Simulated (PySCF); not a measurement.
Molecule: SMILES P[B@@H-]([PH3+])C1CCC1, C4H13BP2.

Cartesian coordinates in Å; atom numbers follow the order of the lines, from 1:
```xyz
20

P     1.900   -1.709   -0.526
B     1.080   -0.384    0.727
P     1.708    1.107   -0.371
C    -0.538   -0.403    0.714
C    -1.258   -0.667   -0.628
C    -2.190    0.521   -0.358
C    -1.299    0.940    0.817
H     1.220   -2.844   -0.128
H     3.014   -2.021    0.238
H     1.608   -0.310    1.788
H     1.712    2.479   -0.117
H     1.198    1.155   -1.649
H     3.043    0.997   -0.712
H    -0.909   -1.095    1.473
H    -0.608   -0.516   -1.494
H    -1.741   -1.638   -0.729
H    -3.186    0.214   -0.046
H    -2.288    1.247   -1.165
H    -0.664    1.801    0.578
H    -1.807    1.139    1.759
```

Frames of a GFN2-xTB Langevin trajectory at 400 K; GIAO PBE0/pcSseg-1 shieldings in PySCF 2.14, gas phase, non-relativistic; equivalent atoms averaged within each frame.

Chemical shifts δ = σref − σ; 31P (318.38 ppm) against H3PO4; 11B (100.07 ppm) vs BF3·OEt2; 13C (186.93 ppm), 1H (31.72 ppm) against TMS, all at this level. The references are static minima.

Q: How do the shifts (ppm) fluctuate along the trajectory?

A: 
```tsv
time (fs)	P3	P1	B2	C7	C6	C5	C4	H11/H12/H13	H10	H17
250	-162.2	-238.7	-33.6	35.2	28.9	20.1	14.4	3.85	3.12	3.02
425	-203.1	-230.7	-34.9	40.6	25.1	27.9	31.0	3.37	2.97	2.39
625	-208.5	-268.0	-26.1	34.1	26.0	35.5	28.0	3.63	3.97	3.41
800	-193.4	-261.0	-7.9	30.8	13.6	32.9	21.1	3.05	3.42	2.04
1000	-161.4	-231.4	-25.5	27.6	21.5	29.8	21.5	4.66	3.94	2.13
mean of frames	-185.7	-246.0	-25.6	33.7	23.0	29.2	23.2	3.71	3.48	2.60
standard deviation	22.5	17.4	10.8	4.9	5.9	5.9	6.5	0.61	0.46	0.59
```

5 frames give an uncertainty of the mean of about the standard deviation over 2.2 at best, since frames this close in time may not be independent; classical motion lacks zero-point vibration, and the reference would need the same averaging.

Run times: 5 timed runs behind this (PBE0/pcSseg-1 NMR shielding; inputs of 20 atoms) took 34 to 35 s of wall time each (median 34 s), on one thread of Arm Neoverse V1. The hosts were shared with other jobs, which can slow a run.
